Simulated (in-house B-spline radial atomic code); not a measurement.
**Removing one electron from Ts105+**

Closed shell [Ne] 3s2. Computed with a B-spline radial code for spherical atoms: Koopmans values of Dirac-Hartree-Fock plus a diagonal self-energy, in second order or with its direct term screened (direct RPA, with the hole-particle interaction, or full time-dependent Hartree-Fock), linearised in energy; no-pair Dirac-Coulomb Hamiltonian, finite nucleus. Shifts add to the Koopmans value (the ΔSCF shift is orbital relaxation alone); the final value takes TDHF screening with Breit and QED.

The configuration is carried over from the isoelectronic series.

Command:
```bash
python run_mb.py task.json out
```
Settings (nuclear radius in fm, box in bohr, cutoff in hartree):
```
basis_form          2
Z                   117
core_configuration  [Ne] 3s2
rms_radius          6.1289
mass_number         294
speed_of_light      137.036
box_radius          1.524
lmax                7
intervals           54
virtual_cutoff      54756.0
```

Cost of the run: 7.3 s on 1 thread of AMD EPYC 7571, on a shared host.

Energies in eV:

```csv
subshell,Koopmans,ΔSCF shift,second order,direct RPA,hole-particle,TDHF,Breit + QED,final
3s1/2,22842.31,-0.459,?,?,?,?,?,?
```

(1) What does the self-energy do to 3s1/2?

Results:

(1) It shifts the removal energy by 4.310 eV in second order, 3.865 with direct RPA, 4.315 with the hole-particle term and 4.264 with TDHF screening (quasi-particle weight 0.997); Breit and QED add -72.109 eV. The final value is 22774.46 eV.
